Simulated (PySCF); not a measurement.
A side-by-side comparison of computed properties.

First species: C2H9NSSi3.
SMILES: `C(=S)=C(N([SiH3])[SiH3])[SiH3]`

Second species: 2-penten-4-olide, C5H6O2.
InChI=1S/C5H6O2/c1-4-2-3-5(6)7-4/h2-4H,1H3/t4-/m0/s1

Levels: PBE0/def2-SVPD for dipole moment, HOMO energy, LUMO energy, HOMO–LUMO gap, static isotropic polarisability and electronic spatial extent ⟨r²⟩ about the centre of nuclear charge; TDDFT PBE0/def2-SVPD for lowest singlet excitation; TDA PBE0/def2-SVPD for lowest triplet excitation (Tamm–Dancoff); GFN2-xTB for rotational constant A and rotational constant C. Geometries: GFN2-xTB. Each structure is a single optimised conformer of the isolated species, non-relativistic unless stated; the electronic structure was computed with PySCF and density fitting.

The conformers computed, where there is a choice (atom-mapped SMILES and torsion angles):
- `[SiH3:1][C:2](=[C:3]=[S:4])[N:5]([SiH3:6])[SiH3:7]`: Si1–C2–N5–Si6 162°

Question: Which has the higher T1 energy?

Answer: The second: 4.11 eV against 1.32 eV, a difference of 2.79 eV.

Question: Which of the two has the higher ⟨r²⟩, and by how much?

Answer: The first: 1894 bohr² against 680 bohr², a difference of 1214 bohr².

Question: Which has the higher dipole moment?

Answer: The second: 5.25 D against 1.76 D, a difference of 3.49 D.

Question: Which has the higher static isotropic polarisability?

Answer: The first: 136.1 au against 63.2 au, a difference of 72.9 au.

Question: Which of the two has the higher HOMO energy, and by how much?

Answer: The first: -5.82 eV against -8.04 eV, a difference of 2.22 eV.

Question: Which of the two has the higher HOMO–LUMO gap, and by how much?

Answer: The second: 6.62 eV against 3.28 eV, a difference of 3.34 eV.

Question: Which of the two has the higher S1 energy, and by how much?

Answer: The second: 4.86 eV against 1.69 eV, a difference of 3.17 eV.

Question: Which of the two has the higher rotational constant A, and by how much?

Answer: The second: 5.783 GHz against 1.468 GHz, a difference of 4.315 GHz.

On the first: The 8 singlets span 1.69 to 5.62 eV, and their oscillator strengths add up to 0.30.

On the second: No computed singlet falls in the visible range (750 to 380 nm, 1.65 to 3.26 eV); S1 lies 1.60 eV above its blue end. In wavenumbers S1 is 39200 cm⁻¹ (1 eV = 8065.54 cm⁻¹).

Timing: of two timed runs behind this (TDDFT PBE0/def2-SVPD; inputs of 13 to 16 atoms), the shorter took 24 s of wall time and the longer 54 s, on one thread of Arm Neoverse V2 (where recorded). Some hosts were shared, so the times are rough.
